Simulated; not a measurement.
The numbers below are computed, except where a source is named.
The americium ion Am+, 94 electrons, occupied as [Rn] 5f8 (not the ground configuration).

Level of theory: scalar-relativistic Kohn-Sham, PBE, spin-unpolarised, spherical densities, point nucleus (a radial shooting solver on a logarithmic mesh with Libxc functionals).

Energy parts (eV):
part                       energy
total                  -826957.56
kinetic                 988352.80
electron-nucleus      -2107891.67
Hartree                 306203.89
exchange-correlation    -13622.57

Orbitals (lengths in bohr, moments of r in powers of bohr; <r^-3> diverges for s and p1/2):
\begin{tabular}{lrrr}
orbital & occ. & eigenvalue (eV) & <r^-3> \\ \hline
1s & 2 & -125663.2 & - \\
2s & 2 & -23787.62 & - \\
2p & 6 & -19509.64 & 54570 \\
3s & 2 & -6067.893 & - \\
3p & 6 & -4890.563 & 13410 \\
3d & 10 & -3925.090 & 1444 \\
4s & 2 & -1575.312 & - \\
4p & 6 & -1191.589 & 3586 \\
4d & 10 & -824.6368 & 354.3 \\
4f & 14 & -442.0156 & 80.30 \\
5s & 2 & -354.5269 & - \\
5p & 6 & -234.1715 & 878.6 \\
5d & 10 & -112.6958 & 71.42 \\
6s & 2 & -53.3102 & - \\
6p & 6 & -26.0039 & 126.2 \\
5f & 8 & -4.9324 & 6.617 \\
\end{tabular}

The highest occupied level is 5f at -4.932 eV. Summed over all electrons, <r^2> = 65.32 bohr^2, which gives a Langevin (diamagnetic) susceptibility term of -51.7 x 10^-6 cm^3/mol.

Timing: the run behind this took 0.23 s (wall time) on one thread (processor not recorded).
